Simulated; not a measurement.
Species: Mt26+. Configuration: [Xe] 4f14 5d10 5f(5/2: 4, 7/2: 0) 6s1 (not the ground configuration). Method: Dirac Kohn-Sham, relativistic LDA (MacDonald-Vosko exchange, VWN5 correlation), spin-unpolarised, spherical densities, finite nucleus; Fermi nuclear charge, rms radius 6.02 fm (estimated from 0.836 A^(1/3) + 0.57 fm); computed with a radial shooting solver on a logarithmic mesh with Libxc functionals.

Unscreened Slater integrals over Kohn-Sham orbitals (hartree). Large and small components are both included. Empty in this configuration: 5f7/2.

\begin{tabular}{lr}
integral & value \\ \hline
F0(5f5/2,5f5/2) & 1.4104 \\
F2(5f5/2,5f5/2) & 0.73252 \\
F4(5f5/2,5f5/2) & 0.49844 \\
F0(5f5/2,6s1/2) & 1.1761 \\
G3(5f5/2,6s1/2) & 0.25956 \\
F0(5f5/2,5d5/2) & 1.4562 \\
F2(5f5/2,5d5/2) & 0.75746 \\
F4(5f5/2,5d5/2) & 0.51687 \\
G1(5f5/2,5d5/2) & 0.93629 \\
G3(5f5/2,5d5/2) & 0.60183 \\
G5(5f5/2,5d5/2) & 0.43952 \\
F0(5f5/2,5d3/2) & 1.4782 \\
F2(5f5/2,5d3/2) & 0.76417 \\
G1(5f5/2,5d3/2) & 0.94896 \\
G3(5f5/2,5d3/2) & 0.60652 \\
F0(5f5/2,5f7/2) & 1.4006 \\
F2(5f5/2,5f7/2) & 0.72781 \\
F4(5f5/2,5f7/2) & 0.49528 \\
G2(5f5/2,5f7/2) & 0.72524 \\
G4(5f5/2,5f7/2) & 0.49379 \\
G6(5f5/2,5f7/2) & 0.37185 \\
F0(6s1/2,6s1/2) & 1.0566 \\
F0(6s1/2,5d5/2) & 1.1996 \\
G2(6s1/2,5d5/2) & 0.22743 \\
F0(6s1/2,5d3/2) & 1.2099 \\
G2(6s1/2,5d3/2) & 0.20198 \\
F0(6s1/2,5f7/2) & 1.1714 \\
G3(6s1/2,5f7/2) & 0.26834 \\
F0(5d5/2,5d5/2) & 1.5097 \\
F2(5d5/2,5d5/2) & 0.79820 \\
F4(5d5/2,5d5/2) & 0.55132 \\
F0(5d5/2,5d3/2) & 1.5346 \\
F2(5d5/2,5d3/2) & 0.80893 \\
G2(5d5/2,5d3/2) & 0.80362 \\
G4(5d5/2,5d3/2) & 0.55532 \\
F0(5d5/2,5f7/2) & 1.4453 \\
F2(5d5/2,5f7/2) & 0.75110 \\
F4(5d5/2,5f7/2) & 0.51228 \\
G1(5d5/2,5f7/2) & 0.93124 \\
G3(5d5/2,5f7/2) & 0.59761 \\
G5(5d5/2,5f7/2) & 0.43627 \\
F0(5d3/2,5d3/2) & 1.5613 \\
F2(5d3/2,5d3/2) & 0.82340 \\
F0(5d3/2,5f7/2) & 1.4665 \\
F2(5d3/2,5f7/2) & 0.75653 \\
G3(5d3/2,5f7/2) & 0.59758 \\
G5(5d3/2,5f7/2) & 0.43561 \\
F0(5f7/2,5f7/2) & 1.3911 \\
F2(5f7/2,5f7/2) & 0.72362 \\
F4(5f7/2,5f7/2) & 0.49264 \\
F6(5f7/2,5f7/2) & 0.37101 \\
\end{tabular}

Cost: the run behind this took 0.13 s of wall time on one thread (processor not recorded).
